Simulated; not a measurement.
The gradient vanishes at this geometry of H5NSi2 (point group Cs).

```xyz
8

N      0.2577     0.2824     0.3886
Si     1.7488     0.1634    -0.0983
Si    -1.3810    -0.0903     0.1381
H      2.2304    -0.5520    -1.3099
H      2.8592     0.7902     0.6532
H     -1.9060    -0.8555     1.3026
H     -1.6403    -0.9052    -1.0871
H     -2.1689     1.1669     0.0130
```
Charge 0, spin multiplicity 1.

Problem. A frequency calculation with PBE0/def2-TZVP, restricted follows. What does it show?

Solution. Minimum. Harmonic wavenumbers (cm⁻¹): 77, 98, 222, 621, 647, 681, 716, 722, 941, 957, 969, 1010, 1364, 2175, 2205, 2209, 2216, 2259. Another start of this set ends 8.81 kcal/mol lower at this level (N1[SiH2][SiH2]1; C2v).
